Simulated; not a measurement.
Consider the redistribution: `FB(Cl)O[SiH3]` + `[CH3][AlH][CH]=O` → `CB(Cl)O[SiH3]` + `O=[CH][AlH][F]`.

Gas-phase electronic energies from the program, PBE0-D4/def2-TZVP geometries. CCSD(T)/CBS is the MP2 limit (def2-TZVPP, def2-QZVPP) plus CCSD(T) − MP2 in def2-TZVPP, frozen cores. This one scheme is used for every species. Functionals use def2-TZVPP. HSE06 is defined as in plane-wave codes. Each species was taken in one conformer, which may not be the lowest.

| level | ΔE (kcal/mol) | difference from CCSD(T)/CBS |
| --- | --- | --- |
| revPBE-D4 | -16.0 | 1.1 |
| PBE0-D4 | -15.0 | 2.1 |
| r2SCAN0-D4 | -15.2 | 1.9 |
| PBE-QIDH | -15.6 | 1.5 |
| revPBE | -14.7 | 2.4 |
| HSE06 | -14.4 | 2.7 |
| CAM-B3LYP | -15.2 | 1.9 |
| MP2/def2-SVP | -14.6 | 2.5 |
| HF/def2-QZVPP | -14.2 | 2.9 |
| HF/CBS(def2) | -14.3 | 2.8 |
| CCSD(T)/CBS | -17.1 | 0 |

Largest T1 diagnostic among the species: 0.015.

In def2-TZVPP, CCSD(T) changes the Hartree–Fock value by −2.1 kcal/mol (the triples alone add −0.2 kcal/mol) and MP2 changes it by −3.5 kcal/mol. Leaving LDA and LC-ωPBE aside and taking each functional with its dispersion term where it has one, the values, not all of them listed here, spread over 1.8 kcal/mol, from BLYP-D4 to HSE06-D4. The D4 term adds −0.8 kcal/mol with B3LYP and −0.4 kcal/mol with PBE0; it sums over pairs of atoms, weighted by their polarisabilities, and B3LYP, whose exchange is more repulsive, gets the larger term.

B3LYP here is the variant with VWN-RPA as its local correlation; programs differ in this.

CCSD(T)/CBS has its own doubt, a few kJ/mol and more with outer-core shells, so smaller differences from it don't rank the levels.

Wall-clock times of runs on species here (6 to 11 atoms): BLYP-D4/def2-TZVPP single point (4 runs), 1.4 to 3.6 s each on 2 to 4 threads; PBE0-D4/def2-TZVPP single point (4 runs), 1.8 to 5.5 s each on 2 to 4 threads; CCSD(T)/def2-QZVPP single point, 17 s on one NVIDIA H100 GPU, with 2 threads; PBE0-D4/def2-TZVP vibrational analysis (4 runs), 56 s to 3.7 min each on 2 to 4 threads. The processor was Arm Neoverse V1 (where recorded). Some hosts and some GPUs were shared with other jobs. The program was a development build.
